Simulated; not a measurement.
Gas-phase electronic energies from the program, PBE0-D4/def2-TZVP geometries. CBS: MP2 limit from def2 TZ/QZ plus the TZ coupled-cluster correction, frozen cores. This one scheme is used for every species. Functionals use def2-TZVPP. B3LYP here is the variant with VWN-RPA as its local correlation; programs differ in this. HSE06 is defined as in plane-wave codes. Elements past krypton have def2 core potentials. For I outer-core shells are correlated without core-valence functions, which leaves a few kJ/mol of doubt a bond. One conformer a species, not always the lowest.

Consider the ligand exchange at the Si–C bond: `C=C[Si](F)(F)Cl` + HI → `F[Si](F)(Cl)I` + ethylene.

`C=C[Si](F)(F)Cl`:

Z-matrix (Å, degrees):
```
Si
C 1 1.828
F 1 1.581 2 111.6
F 1 1.581 2 109.9 3 -118.7
Cl 1 2.027 2 112.5 3 120.4
C 2 1.330 1 122.0 3 119.8
H 2 1.088 1 118.8 3 -60.8
H 6 1.086 2 121.8 1 -0.3
H 6 1.086 2 121.8 1 179.7
```

HI:

```xyz
2

I     0.294   -0.685    0.305
H    -0.294    0.685   -0.305
```

`F[Si](F)(Cl)I`:

```xyz
5

F    -0.703    0.136   -1.482
Si   -0.093   -0.076   -0.047
F    -0.155   -1.617    0.267
Cl   -1.234    0.903    1.292
I     2.185    0.654   -0.029
```

`C=C`:

```xyz
6

C     0.279    0.009   -0.600
C    -0.279   -0.009    0.600
H     0.531   -0.907   -1.124
H     0.508    0.939   -1.108
H    -0.531    0.907    1.124
H    -0.508   -0.939    1.108
```

```tsv
level	ΔE (kcal/mol)	difference from CCSD(T)/CBS
LDA (SPW92)	-12.7	1.6
PBE-D4	-14.1	0.2
revPBE-D4	-13.8	0.5
BLYP-D4	-13.1	1.2
B97M-V	-12.9	1.4
PBE0-D4	-14.1	0.2
B3LYP-D4	-13.3	1.0
r2SCANh-D4	-13.9	0.4
r2SCAN0-D4	-13.9	0.4
HSE06-D4	-14.1	0.2
BHLYP-D4	-13.7	0.6
CAM-B3LYP-D4	-12.3	2.0
ωB97X-V	-13.2	1.1
B2PLYP	-13.4	0.9
PBE-QIDH	-14.1	0.2
PBE	-14.1	0.2
revPBE	-14.5	-0.2
r2SCAN	-14.0	0.3
PBE0	-14.0	0.3
B3LYP	-13.1	1.2
r2SCANh	-14.0	0.3
r2SCAN0	-14.1	0.2
HSE06	-14.1	0.2
BHLYP	-12.9	1.4
LC-ωPBE	-13.2	1.1
RPA@PBE/def2-TZVPP	-11.1	3.2
HF/def2-SVP	-9.7	4.6
MP2/def2-SVP	-10.9	3.4
CCSD/def2-SVP	-9.7	4.6
CCSD(T)/def2-SVP	-9.8	4.5
HF/def2-TZVPP	-12.8	1.5
MP2/def2-TZVPP	-14.3	0.0
SCS-MP2/def2-TZVPP	-13.4	0.9
CCSD/def2-TZVPP	-11.9	2.4
CCSD(T)/def2-TZVPP	-12.1	2.2
HF/def2-QZVPP	-13.0	1.3
MP2/def2-QZVPP	-15.6	-1.3
SCS-MP2/def2-QZVPP	-14.6	-0.3
MP2/CBS(def2)	-16.5	-2.2
CCSD/CBS(def2)	-14.2	0.1
CCSD(T)/CBS	-14.3	0
```

Largest T1 diagnostic among the species: 0.011.

Leaving LDA and LC-ωPBE aside and taking each functional with its dispersion term where it has one, the values spread over 1.8 kcal/mol, from HSE06-D4 to CAM-B3LYP-D4. LDA lies +1.5 kcal/mol from PBE without D4. At CCSD(T), def2-SVP lies +4.5 kcal/mol from the extrapolated value and def2-TZVPP +2.2 kcal/mol.

CCSD(T)/CBS has its own doubt, a few kJ/mol and more with outer-core shells, so smaller differences from it don't rank the levels.

Wall times of runs on species here (2 to 9 atoms): revPBE-D4/def2-TZVPP single point (4 runs), 0.3 to 2.2 s each on 2 to 4 threads; BHLYP-D4/def2-TZVPP single point (4 runs), 0.35 to 4.4 s each on 2 to 4 threads; B3LYP-D4/def2-TZVPP single point (4 runs), 0.4 to 6 s each on 2 to 4 threads; HSE06-D4/def2-TZVPP single point, 3.5 s on 4 threads; CCSD(T)/def2-QZVPP single point (3 runs), 2.6 to 27 s each on 2 threads, plus one NVIDIA H100 GPU for 2 of the runs; PBE0-D4/def2-TZVP vibrational analysis (4 runs), 3.6 s to 3 min each on 2 to 4 threads. The processor was AMD EPYC 7R13 (where recorded). Some hosts and some GPUs were shared with other jobs. The program was a development build.
